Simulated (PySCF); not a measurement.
Geometry (Å), X unknown:
```json
{"atom": "X1", "x": "2.87", "y": "-1.41", "z": "-0.39"}
{"atom": "C2", "x": "0.91", "y": "-0.62", "z": "-0.25"}
{"atom": "C3", "x": "0.74", "y": "0.77", "z": "-0.32"}
{"atom": "C4", "x": "-0.56", "y": "1.26", "z": "-0.22"}
{"atom": "C5", "x": "-1.61", "y": "0.36", "z": "-0.07"}
{"atom": "C6", "x": "-1.32", "y": "-1.00", "z": "-0.01"}
{"atom": "N7", "x": "-0.08", "y": "-1.47", "z": "-0.10"}
{"atom": "H8", "x": "1.60", "y": "1.44", "z": "-0.44"}
{"atom": "H9", "x": "-0.74", "y": "2.34", "z": "-0.27"}
{"atom": "H10", "x": "-2.65", "y": "0.71", "z": "0.01"}
{"atom": "H11", "x": "-2.11", "y": "-1.74", "z": "0.11"}
```

Total charge 0, multiplicity 1, PBE0-D3(BJ)/def2-SVP geometry.

GIAO shieldings of the other atoms, PBE0, dyall-v2z on X and pcJ-1 elsewhere, two-component X2C with screened spin–orbit coupling, gas phase (PySCF).

```json
{"atoms": "N7", "spin-free (ppm)": "-108.8", "with spin–orbit (ppm)": "-110.7"}
{"atoms": "C2", "spin-free (ppm)": "14.1", "with spin–orbit (ppm)": "62.2"}
{"atoms": "C3", "spin-free (ppm)": "43.0", "with spin–orbit (ppm)": "41.8"}
{"atoms": "C4", "spin-free (ppm)": "40.9", "with spin–orbit (ppm)": "42.2"}
{"atoms": "C5", "spin-free (ppm)": "55.8", "with spin–orbit (ppm)": "56.4"}
{"atoms": "C6", "spin-free (ppm)": "27.5", "with spin–orbit (ppm)": "29.7"}
{"atoms": "H8", "spin-free (ppm)": "23.79", "with spin–orbit (ppm)": "23.50"}
{"atoms": "H9", "spin-free (ppm)": "23.86", "with spin–orbit (ppm)": "24.11"}
{"atoms": "H10", "spin-free (ppm)": "24.26", "with spin–orbit (ppm)": "24.18"}
{"atoms": "H11", "spin-free (ppm)": "22.85", "with spin–orbit (ppm)": "22.86"}
```

The difference holds spin–orbit coupling.

Question: What is X, and roughly what is its own shielding with spin–orbit coupling?

Answer: X is iodine (I); σ = 4463 ppm at X1. The compound is `Ic1ccccn1`, C5H4IN.

Run times: of two timed runs behind this (PBE0/pcJ-1 I:dyall-v2z NMR shielding; inputs of 11 atoms), the shorter needed 2.1 min of wall time and the longer 7.1 min, on one thread of Arm Neoverse V2. The hosts were shared with other jobs, which can slow a run.
